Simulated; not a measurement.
CClF (SMILES F[C]Cl), singlet, geometry from GFN2-xTB. The run keeps restricted orbitals; unrestricted ones would lower the mean-field energy.

The program was given this input:
Input:
```yaml
crystal:
  periodic: [false, false, false]
  atoms:
    - {symbol: F, position_ang: [-1.46348443, -0.30712072, 0.00275987]}
    - {symbol: C, position_ang: [-0.53985773, 0.63598266, 0.02854521]}
    - {symbol: Cl, position_ang: [0.96532390, -0.06187114, -0.01153588]}
basis:
  gaussian:
    orbitals: STO-3G
hamiltonian:
  xc: {name: PBE-QIDH}
```

Question: Estimate the number of basis functions that PBE-QIDH/STO-3G returns for this input.

Answer: 19

Question: Predict the total energy from PBE-QIDH/STO-3G.

Answer: -590.6330 Eh

Question: Estimate the full MP2 correlation energy (frozen core, before the functional scales it by 1/3) that PBE-QIDH/STO-3G returns for this input.

Answer: -0.1018 Eh
